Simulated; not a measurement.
All-electron atom: Ta+ in [Xe] 4f14 5d3 6s1.

All-electron calculation, Dirac Kohn-Sham, B86b exchange with PBE correlation, spin-unpolarised, spherical densities, finite nucleus; open shells fill j = l - 1/2 first; Fermi nuclear charge, rms radius 5.3507 fm. Program: a radial shooting solver on a logarithmic mesh with Libxc functionals.

Energy parts (hartree):
part                       energy
total                 -15624.5397
kinetic                17532.3369
electron-nucleus      -38943.8087
Hartree                 6105.2982
exchange-correlation    -318.3661

Orbitals (lengths in bohr, moments of r in powers of bohr; r(90%) holds 90 % of the orbital's charge):
orbital	occ.	eigenvalue (hartree)	r(90%)	small-component weight
1s1/2	2	-2472.007	0.0340	7.56e-02
2s1/2	2	-424.6580	0.122	1.71e-02
2p1/2	2	-405.9272	0.108	1.72e-02
2p3/2	4	-359.2426	0.118	1.55e-02
3s1/2	2	-97.47108	0.300	5.61e-03
3p1/2	2	-89.12878	0.292	5.55e-03
3p3/2	4	-79.07839	0.312	5.09e-03
3d3/2	4	-64.96653	0.285	4.97e-03
3d5/2	6	-62.77753	0.291	4.84e-03
4s1/2	2	-20.07177	0.659	1.84e-03
4p1/2	2	-16.62917	0.676	1.75e-03
4p3/2	4	-14.31562	0.724	1.57e-03
4d3/2	4	-8.65320	0.775	1.38e-03
4d5/2	6	-8.22817	0.792	1.33e-03
4f5/2	6	-1.19602	1.06	9.12e-04
4f7/2	8	-1.12321	1.08	8.91e-04
5s1/2	2	-2.92665	1.59	3.97e-04
5p1/2	2	-1.93147	1.79	3.22e-04
5p3/2	4	-1.61122	1.95	2.74e-04
5d3/2	3	-0.39257	3.30	1.14e-04
5d5/2	0	-0.36948	3.43	1.06e-04
6s1/2	1	-0.42417	4.49	5.19e-05
6p1/2	0	-0.26007	5.68	3.26e-05
6p3/2	0	-0.23407	6.11	2.85e-05

The highest occupied level is 5d3/2 at -10.682 eV. Summed over all electrons, <r^2> = 53.78 bohr^2, which gives a Langevin (diamagnetic) susceptibility term of -42.6 x 10^-6 cm^3/mol. The electron density at the nucleus is 1.313e+06 e/bohr^3. The density falls to 0.001 e/bohr^3 at r = 4.37 bohr. For comparison, the ionisation energy in NIST's Atomic Spectra Database is 16.2 eV (semi-empirical). In exact Kohn-Sham theory the highest level is minus the ionisation energy, but local and semilocal functionals leave it too shallow, through self-interaction and a potential that decays too fast; potentials with the right tail come closer.

Beside tabulated values, note that spin-unpolarised runs miss the spin-polarisation part of the exchange energy of open shells.

Time and hardware: the run behind this took 0.22 s of wall time on one thread (processor not recorded).
